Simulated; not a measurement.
Nudged elastic band run: C2H7AlClF

Input:

```yaml
crystal:
  periodic: [false, false, false]
  atoms:
    - { symbol: Al, position_ang: [0.010978, 0.107072, -0.082769] }
    - { symbol: F, position_ang: [0.005834, -0.088314, 1.6321] }
    - { symbol: C, position_ang: [1.754801, -0.081996, -0.920602] }
    - { symbol: H, position_ang: [1.970834, -1.141242, -1.143147] }
    - { symbol: H, position_ang: [1.812377, 0.463975, -1.876513] }
    - { symbol: H, position_ang: [2.564678, 0.285973, -0.270974] }
    - { symbol: C, position_ang: [-1.742484, -0.019261, -0.912743] }
    - { symbol: H, position_ang: [-2.073813, -1.07162, -0.965404] }
    - { symbol: H, position_ang: [-2.504987, 0.531084, -0.337225] }
    - { symbol: H, position_ang: [-1.745891, 0.373648, -1.943166] }
    - { symbol: Cl, position_ang: [0.072539, 2.610234, 0.850518] }
    - { symbol: H, position_ang: [0.045331, 1.630648, 1.738627] }
basis:
  gaussian: { orbitals: def2-SVP }
hamiltonian:
  xc: pbe0
  dispersion: d4
neb:
  order_check: false
  images: 5
  f_tol: 0.03
  max_iterations: 60
  spring: 20.0
  final_atoms:
    - { symbol: Al, position_ang: [0.01991828, 0.57269842, -0.27804873] }
    - { symbol: F, position_ang: [0.00716723, 0.0978163, 1.70646931] }
    - { symbol: C, position_ang: [1.75042115, -0.03845707, -0.91897028] }
    - { symbol: H, position_ang: [1.79126285, -1.13590354, -1.01759431] }
    - { symbol: H, position_ang: [1.96315266, 0.38126673, -1.91694366] }
    - { symbol: H, position_ang: [2.57274434, 0.27354625, -0.25574354] }
    - { symbol: C, position_ang: [-1.7377342, 0.0325578, -0.9091172] }
    - { symbol: H, position_ang: [-1.86261913, -1.06300593, -0.88183893] }
    - { symbol: H, position_ang: [-2.54930597, 0.48119785, -0.31455474] }
    - { symbol: H, position_ang: [-1.88956994, 0.34528682, -1.95628427] }
    - { symbol: Cl, position_ang: [0.06999784, 2.60512347, 0.61715118] }
    - { symbol: H, position_ang: [0.03476189, 1.04807389, 1.89417717] }
  initial_path:
    images:
      - { positions_ang: [[0.010978, 0.107072, -0.082769], [0.005834, -0.088314, 1.6321], [1.754801, -0.081996, -0.920602], [1.970834, -1.141242, -1.143147], [1.812377, 0.463975, -1.876513], [2.564678, 0.285973, -0.270974], [-1.742484, -0.019261, -0.912743], [-2.073813, -1.07162, -0.965404], [-2.504987, 0.531084, -0.337225], [-1.745891, 0.373648, -1.943166], [0.072539, 2.610234, 0.850518], [0.045331, 1.630648, 1.738627]] }
      - { positions_ang: [[0.0072991, 0.07298036, -0.05383809], [0.00465648, -0.04812216, 1.76934583], [1.73813351, -0.05837818, -0.94134272], [1.99141417, -1.11417978, -1.1418634], [1.73090392, 0.47060547, -1.90661533], [2.53509143, 0.36853769, -0.31371526], [-1.73072103, -0.01476912, -0.9348115], [-2.13873382, -1.0251582, -0.88913738], [-2.43988233, 0.64702069, -0.45306167], [-1.66615329, 0.25910354, -1.98546469], [0.08769021, 2.54463582, 0.82345519], [0.05049866, 1.49792489, 1.79575102]] }
      - { positions_ang: [[0.0036202, 0.03888871, -0.02490718], [0.00347896, -0.00793033, 1.90659166], [1.72146601, -0.03476036, -0.96208345], [2.01199434, -1.08711755, -1.1405798], [1.64943084, 0.47723595, -1.93671765], [2.50550487, 0.45110238, -0.35645651], [-1.71895805, -0.01027725, -0.95688], [-2.20365464, -0.97869641, -0.81287077], [-2.37477765, 0.76295737, -0.56889835], [-1.58641559, 0.14455907, -2.02776338], [0.10284141, 2.47903764, 0.79639238], [0.05566631, 1.36520177, 1.85287505]] }
      - { positions_ang: [[-5.87e-05, 0.00479707, 0.00402373], [0.00230143, 0.03226151, 2.04383748], [1.70479852, -0.01114253, -0.98282417], [2.0325745, -1.06005533, -1.1392962], [1.56795776, 0.48386642, -1.96681998], [2.4759183, 0.53366707, -0.39919777], [-1.70719508, -0.00578537, -0.9789485], [-2.26857547, -0.93223461, -0.73660415], [-2.30967298, 0.87889406, -0.68473502], [-1.50667788, 0.03001461, -2.07006208], [0.11799262, 2.41343945, 0.76932957], [0.06083397, 1.23247866, 1.90999907]] }
      - { positions_ang: [[0.00660029, 0.19409752, -0.09000042], [0.00392337, 0.0541131, 1.93138143], [1.72000606, -0.02024738, -0.96153954], [1.95213729, -1.08533806, -1.0987289], [1.69968939, 0.44966652, -1.95019454], [2.50819365, 0.44696013, -0.35137969], [-1.71737478, 0.00699569, -0.9556714], [-2.13325669, -0.97582505, -0.78501574], [-2.38955065, 0.74632866, -0.56134159], [-1.63430857, 0.13510535, -2.03213614], [0.10199436, 2.47733412, 0.71860344], [0.05214328, 1.1710104, 1.9047251]] }
      - { positions_ang: [[0.01325928, 0.38339797, -0.18402457], [0.0055453, 0.0759647, 1.81892537], [1.73521361, -0.02935222, -0.94025491], [1.87170007, -1.1106208, -1.05816161], [1.83142103, 0.41546663, -1.9335691], [2.540469, 0.36025319, -0.30356161], [-1.72755449, 0.01977675, -0.9323943], [-1.99793791, -1.01941549, -0.83342734], [-2.46942831, 0.61376325, -0.43794816], [-1.76193926, 0.24019609, -1.9942102], [0.0859961, 2.5412288, 0.66787731], [0.04345259, 1.10954214, 1.89945113]] }
      - { positions_ang: [[0.01991828, 0.57269842, -0.27804873], [0.00716723, 0.0978163, 1.70646931], [1.75042115, -0.03845707, -0.91897028], [1.79126285, -1.13590354, -1.01759431], [1.96315266, 0.38126673, -1.91694366], [2.57274434, 0.27354625, -0.25574354], [-1.7377342, 0.0325578, -0.9091172], [-1.86261913, -1.06300593, -0.88183893], [-2.54930597, 0.48119785, -0.31455474], [-1.88956994, 0.34528682, -1.95628427], [0.06999784, 2.60512347, 0.61715118], [0.03476189, 1.04807389, 1.89417717]] }
```

Run as:

```bash
$ dft run input.yaml --threads 4 --pin off --max-ram 5120MiB --backend cpu --events-out ev --progress --plain --runs-dir out
```

Output, in part (warnings, iteration lines, the closing report on the highest movable image, with atoms numbered from 0):

```
NEB end point (image 0): max|allowed force component| = 2.663e-2 eV/Å (the criterion of neb.relax_end_points is 1.000e-2)
NEB end point (image 6): max|allowed force component| = 8.154e-3 eV/Å (the criterion of neb.relax_end_points is 1.000e-2)
NEB iter   1: max|band force component| = 2.525e0 eV/Å  barrier→ = 0.7158 eV  barrier← = 0.8451 eV  Δτ_max = 0.1976 Å  (182 SCF iters)
NEB iter   2: max|band force component| = 1.241e0 eV/Å  barrier→ = 0.2319 eV  barrier← = 0.3612 eV  Δτ_max = 0.1970 Å  (143 SCF iters)
NEB iter   3: max|band force component| = 4.162e-1 eV/Å  barrier→ = 0.0561 eV  barrier← = 0.1854 eV  CI = image 2  Δτ_max = 0.1410 Å  (136 SCF iters)
NEB iter   4: max|band force component| = 2.534e-1 eV/Å  barrier→ = 0.0476 eV  barrier← = 0.1769 eV  CI = image 2  Δτ_max = 0.1960 Å  (137 SCF iters)
NEB iter   5: max|band force component| = 1.225e0 eV/Å  barrier→ = 0.0455 eV  barrier← = 0.1748 eV  CI = image 2  Δτ_max = 0.0997 Å  (137 SCF iters)
NEB iter   6: max|band force component| = 4.775e-1 eV/Å  barrier→ = 0.0449 eV  barrier← = 0.1742 eV  CI = image 2  Δτ_max = 0.1889 Å  (138 SCF iters)
NEB iter   7: max|band force component| = 1.445e0 eV/Å  barrier→ = 0.0444 eV  barrier← = 0.1737 eV  CI = image 2  Δτ_max = 0.0949 Å  (137 SCF iters)
NEB iter   8: max|band force component| = 1.514e-1 eV/Å  barrier→ = 0.0438 eV  barrier← = 0.1731 eV  CI = image 2  Δτ_max = 0.1155 Å  (137 SCF iters)
NEB iter   9: max|band force component| = 2.546e-1 eV/Å  barrier→ = 0.0434 eV  barrier← = 0.1727 eV  CI = image 2  Δτ_max = 0.0578 Å  (137 SCF iters)
NEB iter  10: max|band force component| = 3.370e-1 eV/Å  barrier→ = 0.0432 eV  barrier← = 0.1725 eV  CI = image 2  Δτ_max = 0.0289 Å  (138 SCF iters)
NEB iter  11: max|band force component| = 6.068e-2 eV/Å  barrier→ = 0.0431 eV  barrier← = 0.1724 eV  CI = image 2  Δτ_max = 0.0164 Å  (141 SCF iters)
NEB iter  12: max|band force component| = 6.242e-2 eV/Å  barrier→ = 0.0431 eV  barrier← = 0.1724 eV  CI = image 2  Δτ_max = 0.0082 Å  (125 SCF iters)
NEB iter  13: max|band force component| = 4.388e-2 eV/Å  barrier→ = 0.0431 eV  barrier← = 0.1724 eV  CI = image 2  Δτ_max = 0.0070 Å  (113 SCF iters)
NEB iter  14: max|band force component| = 2.473e-2 eV/Å  barrier→ = 0.0431 eV  barrier← = 0.1724 eV  CI = image 2  Δτ_max = 0.0000 Å  (241 SCF iters)
Total energy: -24005.53411055 eV, -882.1871070271 hartree
Atom 0 at     0.013928     0.291628    -0.139598 Å, force    -0.000364    -0.000065    -0.000121 eV/Å
Atom 1 at     0.008557     0.094192     1.662600 Å, force     0.000081     0.000056     0.000075 eV/Å
Atom 2 at     1.760845    -0.075744    -0.902816 Å, force     0.000086     0.000261    -0.000248 eV/Å
Atom 3 at     1.915970    -1.158914    -1.043744 Å, force    -0.000069    -0.000112     0.000087 eV/Å
Atom 4 at     1.875045     0.396342    -1.892627 Å, force     0.000122    -0.000141     0.000140 eV/Å
Atom 5 at     2.575446     0.294553    -0.260594 Å, force    -0.000034    -0.000047     0.000089 eV/Å
Atom 6 at    -1.747363     0.003183    -0.903751 Å, force     0.000542     0.000185     0.000096 eV/Å
Atom 7 at    -1.954781    -1.072480    -1.034665 Å, force     0.000003    -0.000091    -0.000189 eV/Å
Atom 8 at    -2.544072     0.418706    -0.266781 Å, force    -0.000109    -0.000097     0.000143 eV/Å
Atom 9 at    -1.836699     0.470754    -1.898225 Å, force    -0.000229     0.000106     0.000071 eV/Å
Atom 10 at     0.065322     2.556979     0.792487 Å, force    -0.000048    -0.000139    -0.000029 eV/Å
Atom 11 at     0.037998     1.381003     1.656418 Å, force     0.000019     0.000083    -0.000112 eV/Å
Dipole moment:    -0.001546    -0.071288    -0.113870 e Å
```

The run converged. Another band between the same ends (5 images) ends at a top of the same energy, where a vibrational analysis finds 1 clearly imaginary mode. The orbitals stay closed-shell, which can raise the energy where a bond breaks towards radicals; this wasn't checked here.

Final band (atoms are numbered from 1 in the order of the input):

```tsv
image	path coordinate (Å)	energy (kcal/mol)	Cl11–H12 (Å)	F2–H12 (Å)
0	0.00	0.0	1.32	1.72
1	0.28	0.1	1.34	1.59
2	0.56	1.0	1.46	1.29
3	0.75	-0.4	1.63	1.10
4	0.95	-2.3	1.83	1.00
5	1.15	-3.0	1.99	0.97
6	1.34	-3.0	2.01	0.97
```

Time of the run: 68 s on 4 threads of Intel(R) Xeon(R) 6975P-C (Granite Rapids) (shared host), peak memory 0.28 GiB.
